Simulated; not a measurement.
Reactions of `[F][AlH][O][SiH3]`.

Computed with an electronic-structure code on PBE0-D4/def2-TZVP structures; ΔE is electronic, products minus reactants. CBS: MP2 limit from def2 TZ/QZ plus the TZ coupled-cluster correction, frozen cores. This one scheme is used for every species. Functionals use def2-TZVPP. B3LYP here is the variant with VWN-RPA as its local correlation; programs differ in this. def2 core potentials past Kr. For Ge, In, Se outer-core shells are correlated without core-valence functions, which leaves a few kJ/mol of doubt a bond. Scalar relativity is left out up to krypton. Each species was taken in one conformer, which may not be the lowest.

```tsv
reaction	CCSD(T)/CBS(def2) (kJ/mol)
`[F][AlH][O][SiH3]` + `[SiH3][SiH2][GeH3]` → `[F][AlH][GeH3]` + `[SiH3]O[SiH2][SiH3]`	?
`[F][AlH][O][SiH3]` + `C[O][GeH2][OH]` → `C[O][Al]([F])[O][SiH3]` + `[OH][GeH3]`	?
`[F][AlH][O][SiH3]` + `C=COC` → `C=C[O][AlH][F]` + `CO[SiH3]`	51
`[F][AlH][O][SiH3]` + `O[SiH](O)O[Si](O)(F)F` → `[F][Al]([F])[O][SiH3]` + `O[SiH](O)O[SiH](O)F`	-16
`[F][AlH][O][SiH3]` + `BC(F)[SiH3]` → `[BH2][AlH][O][SiH3]` + `FC(F)[SiH3]`	307
`[F][AlH][O][SiH3]` + `F[SiH]([SeH])O[SiH3]` → `[SiH3][O][AlH][O][SiH3]` + `F[SiH](F)[SeH]`	9
`[F][AlH][O][SiH3]` + `CB[SiH2]C` → `C[SiH2][AlH][O][SiH3]` + `CBF`	19
`[F][AlH][O][SiH3]` + `C[NH][In]([Cl])[Cl]` → `C[NH][AlH][O][SiH3]` + `[F][In]([Cl])[Cl]`	66
`[F][AlH][O][SiH3]` + `C[SeH]` → `C[Se][AlH][F]` + `O[SiH3]`	?
`[F][AlH][O][SiH3]` + `C[BH][GeH3]` → `C[B]([GeH3])[AlH][F]` + `O[SiH3]`	191
```

(1) Fill in the missing values. (Best estimate.)

Largest T1 diagnostic: 0.014, for `[F][In]([Cl])[Cl]`.

## Answers

(1) Computed: `[F][AlH][O][SiH3]` + `[SiH3][SiH2][GeH3]` → `[F][AlH][GeH3]` + `[SiH3]O[SiH2][SiH3]`: +66.8 kJ/mol; `[F][AlH][O][SiH3]` + `C[O][GeH2][OH]` → `C[O][Al]([F])[O][SiH3]` + `[OH][GeH3]`: -84.3 kJ/mol; `[F][AlH][O][SiH3]` + `C[SeH]` → `C[Se][AlH][F]` + `O[SiH3]`: +47.2 kJ/mol.

Wall times of runs on species here (4 to 14 atoms): PBE0-D4/def2-TZVPP single point (30 runs), 0.4 to 14 s each on 2 to 4 threads, plus one NVIDIA H100 GPU for 3 of the runs; PBE0-D4/def2-TZVP vibrational analysis (24 runs), 11 s to 4.2 min each on 2 to 4 threads. They ran on various AMD EPYC, Arm Neoverse and Intel Xeon processors (where recorded). Some hosts and some GPUs were shared with other jobs. The program was a development build.
